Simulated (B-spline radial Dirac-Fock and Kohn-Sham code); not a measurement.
How core holes in Th⁴⁺ decay

System: Th⁴⁺ in the configuration [Xe] 4f14 5d10 6s2 6p6, inside a Watson sphere of charge -4 and radius 2.4 Å (a model of the Madelung potential; inside it an electron's potential energy is raised by 24.0 eV).

These are calculated numbers from a radial B-spline solver; the model is one-electron (LDA, Dirac) transition rates at Dirac-Fock energies.

Partial widths are in eV. Coster-Kronig decay leaves a hole in the same principal shell; its rates are the weakest part of the model, often 1.5 to 2.5 times too large and more for N holes. Holes without an open Auger channel, or with an unreliable SCF state, are not listed.

```csv
hole,radiative,Auger,Coster-Kronig,total,fluorescence yield,lifetime (fs)
K,83.2,1.98,0,85.2,0.977,0.00773
L1,2.20,2.21,11.2,15.6,0.141,0.0422
L2,3.79,3.09,0.842,7.73,0.491,0.0852
L3,3.22,4.48,0,7.70,0.419,0.0854
M1,0.101,1.58,17.7,19.4,0.00520,0.0339
M2,0.110,1.69,12.6,14.4,0.00764,0.0456
M3,0.122,2.31,7.98,10.4,0.0117,0.0632
M4,0.154,3.12,0.226,3.50,0.0438,0.188
M5,0.143,3.33,0,3.47,0.0411,0.189
N1,0.00553,0.389,13.7,14.1,0.000394,0.0468
N2,0.00701,0.424,12.8,13.2,?,?
N3,0.00497,0.478,9.15,9.63,0.000516,0.0683
N4,0.00353,0.582,5.42,6.00,0.000588,0.110
N5,0.00276,0.666,5.05,5.72,0.000482,0.115
N6,9.49e-05,0.111,0,0.111,0.000857,5.94
N7,8.68e-05,0.129,0,0.129,0.000672,5.09
```

**Question.** What are the fluorescence yield and the lifetime of the N2 hole?

**Answer.** The yield is the radiative width over the total, 0.000530, and the lifetime is ħ/Γ = 0.0497 fs.
